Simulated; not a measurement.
Gas-phase electronic energies from the program, PBE0-D4/def2-TZVP geometries. CCSD(T)/CBS adds triple-zeta CCSD(T) − MP2 to the extrapolated MP2 energy (def2 sets, frozen cores). DFT in def2-TZVPP. B3LYP here is the variant with VWN-RPA as its local correlation; programs differ in this. HSE06 is defined as in plane-wave codes. For Ge outer-core shells are correlated without core-valence functions, which leaves a few kJ/mol of doubt a bond. Scalar relativity is left out up to krypton. Each species was taken in one conformer, which may not be the lowest.

Consider the redistribution: `Cl[SiH2][O][GeH3]` + `O[SiH2]C#C[SiH2]F` → `F[SiH2]C#C[SiH2]Cl` + `O[SiH2][O][GeH3]`.

| level | ΔE (kcal/mol) | difference from CCSD(T)/CBS |
| --- | --- | --- |
| LDA (SPW92) | -0.1 | -0.1 |
| PBE-D4 | 0.0 | 0.0 |
| revPBE-D4 | 0.1 | 0.1 |
| BLYP-D4 | 0.2 | 0.2 |
| r2SCAN-D4 | 0.2 | 0.2 |
| B97M-V | 0.1 | 0.1 |
| PBE0-D4 | 0.1 | 0.1 |
| B3LYP-D4 | 0.3 | 0.3 |
| r2SCANh-D4 | 0.2 | 0.2 |
| r2SCAN0-D4 | 0.2 | 0.2 |
| HSE06-D4 | 0.1 | 0.1 |
| BHLYP-D4 | 0.4 | 0.4 |
| CAM-B3LYP-D4 | 0.2 | 0.2 |
| ωB97X-V | 0.2 | 0.2 |
| ωB97M-V | 0.2 | 0.2 |
| B2PLYP | -0.1 | -0.1 |
| PBE-QIDH | 0.0 | 0.0 |
| PBE | -0.1 | -0.1 |
| revPBE | -0.1 | -0.1 |
| BLYP | -0.1 | -0.1 |
| r2SCAN | 0.2 | 0.2 |
| PBE0 | 0.0 | 0.0 |
| B3LYP | 0.0 | 0.0 |
| r2SCANh | 0.2 | 0.2 |
| r2SCAN0 | 0.2 | 0.2 |
| HSE06 | 0.0 | 0.0 |
| BHLYP | 0.2 | 0.2 |
| CAM-B3LYP | 0.0 | 0.0 |
| LC-ωPBE | 0.0 | 0.0 |
| HF/def2-SVP | 0.5 | 0.5 |
| CCSD/def2-SVP | -0.3 | -0.3 |
| HF/def2-TZVPP | 0.5 | 0.5 |
| MP2/def2-TZVPP | -0.2 | -0.2 |
| SCS-MP2/def2-TZVPP | -0.1 | -0.1 |
| CCSD(T)/def2-TZVPP | -0.1 | -0.1 |
| HF/def2-QZVPP | 0.5 | 0.5 |
| MP2/def2-QZVPP | -0.1 | -0.1 |
| SCS-MP2/def2-QZVPP | -0.1 | -0.1 |
| MP2/CBS(def2) | -0.1 | -0.1 |
| CCSD/CBS(def2) | 0.1 | 0.1 |
| CCSD(T)/CBS | 0.0 | 0 |

Largest T1 diagnostic among the species: 0.012.

Leaving LDA and LC-ωPBE aside and taking each functional with its dispersion term where it has one, the values spread over 0.5 kcal/mol, from B2PLYP to BHLYP-D4.

CCSD(T)/CBS has its own doubt, a few kJ/mol and more with outer-core shells, so smaller differences from it don't rank the levels.

Wall-clock times of runs on species here (9 to 11 atoms): revPBE-D4/def2-TZVPP single point (4 runs), 1.4 to 4.3 s each; BHLYP-D4/def2-TZVPP single point (4 runs), 2.2 to 8 s each; r2SCAN-D4/def2-TZVPP single point (4 runs), 3.1 to 10 s each; CCSD(T)/def2-SVP single point (4 runs), 3.7 to 15 s each; wB97M-V/def2-TZVPP single point (4 runs), 7.5 to 25 s each; PBE0-D4/def2-TZVP vibrational analysis (4 runs), 85 s to 7.6 min each. They ran on 2 to 4 threads of various Arm Neoverse and Intel Xeon processors (where recorded). Some hosts were shared, so the times are rough. The program was a development build.
